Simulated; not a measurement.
CH3BClFO can be A, `OC(F)BCl`, or B, `OB(Cl)CF`.

Calculated with an electronic-structure code (gas phase, PBE0-D4/def2-TZVP geometries, no zero-point term in ΔE). CCSD(T)/CBS adds triple-zeta CCSD(T) − MP2 to the extrapolated MP2 energy (def2 sets, frozen cores). Functionals use def2-TZVPP. Each species was taken in one conformer, which may not be the lowest.

Which is lower in electronic energy at CCSD(T)/CBS, and by how much? (Best estimate.)

Computed: B, by 44.9 kcal/mol.

Give E(B) − E(A) in kcal/mol with CCSD(T)/def2-TZVPP, ωB97M-V, CCSD/def2-TZVPP, CCSD(T)/def2-SVP, PBE-D4, PBE0-D4, r2SCAN-D4. (Best estimate.)

The calculation gave: CCSD(T)/def2-TZVPP -44.5, ωB97M-V -44.9, CCSD/def2-TZVPP -44.7, CCSD(T)/def2-SVP -44.6, PBE-D4 -43.5, PBE0-D4 -44.6, r2SCAN-D4 -45.2. None reverses the order clearly.

Does the order hold for the free energy at 298.15 K (harmonic terms from PBE0-D4)? (Estimate.)

Computed: Yes: G(B) − G(A) = -43.2 kcal/mol, for one conformer each. Modes under 60 cm⁻¹, often nearly free rotors, make the harmonic entropy too high.

Largest T1 diagnostic: 0.013.

From BLYP to BHLYP (50 % exact exchange), in def2-TZVPP and without D4, E(B) − E(A) moves by −1.9 kcal/mol. Leaving LDA and LC-ωPBE aside and taking each functional with its dispersion term where it has one, the values, not all of them listed here, spread over 3.7 kcal/mol, from B97M-V to revPBE-D4. LDA lies −1.5 kcal/mol from PBE without D4.

Wall times of runs on species here (8 atoms): revPBE-D4/def2-TZVPP single point (2 runs), 2 to 2.2 s each; PBE0-D4/def2-TZVPP single point (2 runs), 3 to 3.3 s each; wB97M-V/def2-TZVPP single point (2 runs), 12 to 13 s each; CCSD(T)/def2-TZVPP single point (2 runs), 1.9 to 2.2 min each. They ran on 2 threads of Arm Neoverse V2. The hosts were shared with other jobs. The program was a development build.
